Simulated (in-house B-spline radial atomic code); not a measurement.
Radial electron density of the thallium ion Tl⁷¹⁺, [He] 2s2 2p6. Method: Dirac-Hartree-Fock, average of configuration, Fermi nucleus of rms radius 5.4759 fm. Calculated with a B-spline radial code for spherical atoms.

Columns: r (bohr), 4πr²n(r) (electrons per bohr), bar.

```
0.000382    2.653 #
0.000443    3.352 #
0.000512    4.201 ##
0.000592    5.257 ##
0.000685    6.568 ##
0.000793    8.188 ###
0.000918    10.18 ####
 0.00106    12.56 #####
 0.00123    15.55 ######
 0.00142    19.02 #######
 0.00164    23.17 ########
  0.0019    28.18 ##########
  0.0022    34.02 ############
 0.00255     40.8 ###############
 0.00295    48.38 #################
 0.00341    56.75 ####################
 0.00395    65.94 ########################
 0.00457    75.49 ###########################
 0.00528    85.01 ###############################
 0.00611     94.2 ##################################
 0.00707    102.3 #####################################
 0.00818    108.7 #######################################
 0.00947    112.6 ########################################
   0.011    113.7 #########################################
  0.0127    111.8 ########################################
  0.0147    107.3 #######################################
   0.017    101.4 ####################################
  0.0196    95.91 ##################################
  0.0227    92.48 #################################
  0.0263    93.04 #################################
  0.0304    98.18 ###################################
  0.0352      107 ######################################
  0.0407    116.5 ##########################################
  0.0471    122.5 ############################################
  0.0545    120.9 ###########################################
  0.0631    109.5 #######################################
   0.073    89.41 ################################
  0.0844    64.71 #######################
  0.0977    40.56 ###############
   0.113    21.69 ########
   0.131    9.505 ###
   0.151    3.499 #
   0.175     0.97 
   0.203   0.1995 
   0.234  0.03205
```

On this grid the curve has 2 maxima, near 0.011, 0.0471 bohr.

The 2p3/2 radial function P(r) = rR(r), positive near the nucleus, with its small component Q(r) (sign convention: Q ≈ (P' + κP/r)/2c):

```json
{"r (bohr)": "0.000512", "P": "0.004192", "Q": "-0.0006325"}
{"r (bohr)": "0.000685", "P": "0.007261", "Q": "-0.001097"}
{"r (bohr)": "0.000918", "P": "0.01259", "Q": "-0.001899"}
{"r (bohr)": "0.00123", "P": "0.02174", "Q": "-0.003279"}
{"r (bohr)": "0.00164", "P": "0.03705", "Q": "-0.005585"}
{"r (bohr)": "0.0022", "P": "0.0635", "Q": "-0.009562"}
{"r (bohr)": "0.00295", "P": "0.1079", "Q": "-0.01623"}
{"r (bohr)": "0.00395", "P": "0.1811", "Q": "-0.02719"}
{"r (bohr)": "0.00528", "P": "0.299", "Q": "-0.04479"}
{"r (bohr)": "0.00707", "P": "0.4864", "Q": "-0.07265"}
{"r (bohr)": "0.00947", "P": "0.7731", "Q": "-0.115"}
{"r (bohr)": "0.0127", "P": "1.192", "Q": "-0.1766"}
{"r (bohr)": "0.017", "P": "1.757", "Q": "-0.2589"}
{"r (bohr)": "0.0227", "P": "2.443", "Q": "-0.3577"}
{"r (bohr)": "0.0304", "P": "3.163", "Q": "-0.4599"}
{"r (bohr)": "0.0407", "P": "3.71", "Q": "-0.5353"}
{"r (bohr)": "0.0545", "P": "3.816", "Q": "-0.5461"}
{"r (bohr)": "0.073", "P": "3.296", "Q": "-0.4678"}
{"r (bohr)": "0.0977", "P": "2.259", "Q": "-0.3182"}
{"r (bohr)": "0.131", "P": "1.129", "Q": "-0.1582"}
{"r (bohr)": "0.175", "P": "0.3773", "Q": "-0.05264"}
{"r (bohr)": "0.234", "P": "0.07241", "Q": "-0.01007"}
```

Run time: the calculation behind this took 0.24 s (wall time) on one thread (processor not recorded).
